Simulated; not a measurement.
Reactions of `CC1=CS1`.

Computed with an electronic-structure code on PBE0-D4/def2-TZVP structures; ΔE is electronic, products minus reactants. CCSD(T)/CBS is the MP2 limit (def2-TZVPP, def2-QZVPP) plus CCSD(T) − MP2 in def2-TZVPP, frozen cores. This one scheme is used for every species, atoms too. Open shells (•) are unrestricted, without spin–orbit coupling. Spin–orbit coupling would lower the free atoms: a little for C, S. One conformer a species, not always the lowest.

Question: Order these by ΔE at CCSD(T)/CBS, lowest first. (Estimate.)
A. `CC1=CS1` → 3 C• + 4 H• + S•
B. `CC1=CS1` → `CC#CS`
C. `CC1=CS1` → `C=CC=S`
D. `CC1=CS1` → `C#CSC`
E. `CC1=CS1` → `C=C=CS`
F. `CC1=CS1` + NH₃ → `NC1=CS1` + CH₄
G. `CC1=CS1` + `O[SiH3]` → `[SiH3]OC1=CS1` + CH₄

Answer: C (-120.1 kJ/mol), B (-59.2 kJ/mol), E (-49.7 kJ/mol), D (-40.2 kJ/mol), F (+20.4 kJ/mol), G (+49.2 kJ/mol), A (+3127.7 kJ/mol).

Largest T1 diagnostic: 0.016, for `C=CC=S`.

Wall-clock times of runs on species here: PBE0-D4/def2-TZVP vibrational analysis (9 runs), 1.7 to 96 s each. They ran on 2 threads of various AMD EPYC and Arm Neoverse processors (where recorded). Some shared hosts; development build.
